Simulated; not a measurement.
Reactions of `CB(S)C(N)F`.

Isolated molecules relaxed with PBE0-D4/def2-TZVP; ΔE leaves out vibrations. CCSD(T)/CBS adds triple-zeta CCSD(T) − MP2 to the extrapolated MP2 energy (def2 sets, frozen cores). This one scheme is used for every species. Functionals use def2-TZVPP. B3LYP here is the variant with VWN-RPA as its local correlation; programs differ in this. For Br outer-core shells are correlated without core-valence functions, which leaves a few kJ/mol of doubt a bond. Scalar relativity is left out up to krypton. Each species was taken in one conformer, which may not be the lowest.

| reaction | B3LYP-D4 (eV) | PBE0-D4 (eV) | HF/CBS(def2) (eV) | MP2/CBS(def2) (eV) |
| --- | --- | --- | --- | --- |
| `CB(S)C(N)F` + HBr → `CB(S)Br` + `NCF` | -0.83 | -0.85 | -0.98 | -0.96 |
| `CB(S)C(N)F` + H₂ → `CBS` + `NCF` | -0.26 | -0.25 | -0.65 | -0.21 |
| `CB(S)C(N)F` + H₂O → `CB(O)S` + `NCF` | -1.31 | -1.26 | -1.57 | -1.25 |
| `CB(S)C(N)F` → `CSCB(N)F` | -2.14 | -2.10 | -2.35 | -2.30 |
| `CB(S)C(N)F` + `[SiH3][SiH3]` → `CB([SiH3])S` + `NC(F)[SiH3]` | 0.39 | 0.44 | 0.38 | 0.38 |
| `CB(S)C(N)F` + `O[SiH3]` → `CB(S)O[SiH3]` + `NCF` | -1.34 | -1.26 | -1.55 | -1.29 |
| `CB(S)C(N)F` + H₂ → `CB(S)CF` + NH₃ | -0.53 | -0.52 | -0.80 | -0.54 |
| `CB(S)C(N)F` → `[CH]F` + `CB(N)S` | 2.70 | 2.98 | 2.08 | 2.93 |
| `CB(S)C(N)F` + `CSS` → `CB(S)S` + `CSC(N)F` | -0.65 | -0.69 | -0.72 | -0.78 |
| `CB(S)C(N)F` + `CB(O)F` → `CB(O)S` + `CB(F)C(N)F` | 0.38 | 0.39 | 0.30 | 0.41 |

(1) Give the CCSD(T)/CBS values in the same order. (An estimate is asked.)

Largest T1 diagnostic: 0.018, for `[CH]F`.

## Answers

(1) The program gave: -0.88, -0.26, -1.25, -2.21, 0.39, -1.29, -0.57, 2.68, -0.72, 0.40 eV.

Wall-clock times of runs on species here (2 to 13 atoms): PBE0-D4/def2-TZVPP single point (23 runs), 0.05 to 7.5 s each on 2 to 4 threads, plus one NVIDIA H100 GPU for 2 of the runs; PBE0-D4/def2-TZVP vibrational analysis (17 runs), 0.15 s to 3.1 min each on 2 to 4 threads, plus one NVIDIA H100 GPU for one of the runs. They ran on various AMD EPYC, Arm Neoverse and Intel Xeon processors (where recorded). Some hosts and some GPUs were shared with other jobs. The program was a development build.
